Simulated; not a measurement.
All-electron atom: Ac3+ in [Hg] 6p4 5f2 (not the ground configuration).

Method: Dirac Kohn-Sham, BLYP, spin-unpolarised, spherical densities, point nucleus; open shells fill j = l - 1/2 first; computed with a radial shooting solver on a logarithmic mesh with Libxc functionals.

Energy parts (eV):
| part | energy |
|---|---|
| total | -701637.30 |
| kinetic | 846358.24 |
| electron-nucleus | -1797655.14 |
| Hartree | 261942.03 |
| exchange-correlation | -12282.42 |

Orbitals (lengths in bohr, moments of r in powers of bohr; <r^-3> diverges for s and p1/2):
| orbital | occ. | eigenvalue (eV) | <r^-3> |
|---|---|---|---|
| 1s1/2 | 2 | -106920.1 | - |
| 2s1/2 | 2 | -19732.13 | - |
| 2p1/2 | 2 | -19003.55 | - |
| 2p3/2 | 4 | -15751.16 | 31340 |
| 3s1/2 | 2 | -4932.788 | - |
| 3p1/2 | 2 | -4602.870 | - |
| 3p3/2 | 4 | -3860.181 | 7661 |
| 3d3/2 | 4 | -3332.925 | 1358 |
| 3d5/2 | 6 | -3179.777 | 1065 |
| 4s1/2 | 2 | -1238.989 | - |
| 4p1/2 | 2 | -1092.100 | - |
| 4p3/2 | 4 | -901.8415 | 1980 |
| 4d3/2 | 4 | -666.4668 | 326.3 |
| 4d5/2 | 6 | -631.2186 | 249.2 |
| 4f5/2 | 6 | -322.6973 | 59.82 |
| 4f7/2 | 8 | -313.8213 | 56.21 |
| 5s1/2 | 2 | -279.9403 | - |
| 5p1/2 | 2 | -224.7367 | - |
| 5p3/2 | 4 | -182.0877 | 441.1 |
| 5d3/2 | 4 | -102.0241 | 57.73 |
| 5d5/2 | 6 | -95.9046 | 43.42 |
| 5f5/2 | 2 | -19.4663 | 3.301 |
| 5f7/2 | 0 | -19.0116 | 3.005 |
| 6s1/2 | 2 | -60.3220 | - |
| 6p1/2 | 2 | -45.1001 | - |
| 6p3/2 | 2 | -38.3206 | 68.75 |

The highest occupied level is 5f5/2 at -19.466 eV. The density falls to 0.001 e/bohr^3 at r = 3.80 bohr.

Cost: the run behind this needed 0.2 s of wall time on one thread (processor not recorded).
